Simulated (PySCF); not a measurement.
# Ionisation energy of Db(90+) by level of theory

Db(90+) [Ne] 3s2 3p3 (4S) → Db(91+) [Ne] 3s2 3p2 (3P), as a difference of total energies. Calculation: PySCF 2.14, in an uncontracted even-tempered set (16 s from 37 bohr⁻², ratio 2.5; 13 p from 48 bohr⁻², ratio 2.5; 4 d from 180 bohr⁻², ratio 2.7; 4 f from 270 bohr⁻², ratio 2.7); the spin-free X2C one-electron Hamiltonian (Gaussian nucleus). Correlated levels: outer shells: 1s2 frozen; virtual orbitals above 40 to 60 times the deepest correlated orbital energy dropped. The calculations carry no spin-orbit coupling.

```csv
method,ionisation energy (eV)
UHF,14497.4
MP2 (outer shells),14498.4
SCS-MP2 (outer shells),14498.1
CCSD (outer shells),14498.4
CCSD(T) (outer shells),14498.4
```

Spin-orbit coupling is strong in these open shells (close to jj coupling). The scalar numbers leave it out and a first-order estimate fails, so it can dominate the gap to the real levels.

The ground level that NIST lists for one species does not belong to the high-spin term computed here, so part of any gap is the choice of state.

Breit and QED terms and the two-electron picture change are absent.

For comparison: 13900 ± 300 eV (theoretical estimate listed by NIST; NIST Atomic Spectra Database, ionization energies).
